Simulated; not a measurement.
Spin states of [W(O)2F2]+, started from a rough parent molecule geometry. Each multiplicity (2, 4) was relaxed separately from this start (or a copy with other small noise):

```xyz
5

W      0.0931    -0.0338     0.0259
O      1.3539    -0.3957    -1.0633
O      0.5328    -0.0433     1.6614
F     -0.6477     1.5846    -0.3956
F     -1.3320    -1.1118    -0.2284
```

Charge 1. Energies are electronic, without zero-point terms. Only these multiplicities were tried. The multiplicity alone is fixed; the spatial state is the one that the search reached.

Problem. Which multiplicity is lowest with r2SCAN/def2-TZVP with def2 ECPs (unrestricted), and by how much?

Solution. Doublet < quartet. The doublet lies lowest; the quartet follows 99.5 kcal/mol above it.

| state | ΔE (kcal/mol) | <S²> | point group | bonding | Hessian |
|---|---|---|---|---|---|
| doublet | 0.0 | 0.80 | C2v | same bonds, four-coordinate with largest angles of 116° and 110° | minimum |
| quartet | 99.5 | 3.77 | C2v | same bonds, four-coordinate with largest angles of 132° and 128° | minimum |

- doublet: distances W1–O2 1.741 Å, W1–O3 1.740 Å, W1–F4 1.806 Å, W1–F5 1.806 Å; angles at W1 97, 110, 110, 110, 110, 116°.
- quartet: distances W1–O2 1.872 Å, W1–O3 1.872 Å, W1–F4 1.806 Å, W1–F5 1.807 Å; angles at W1 100, 100, 101, 101, 128, 132°.

Spin–orbit coupling is left out, which matters for heavy atoms.
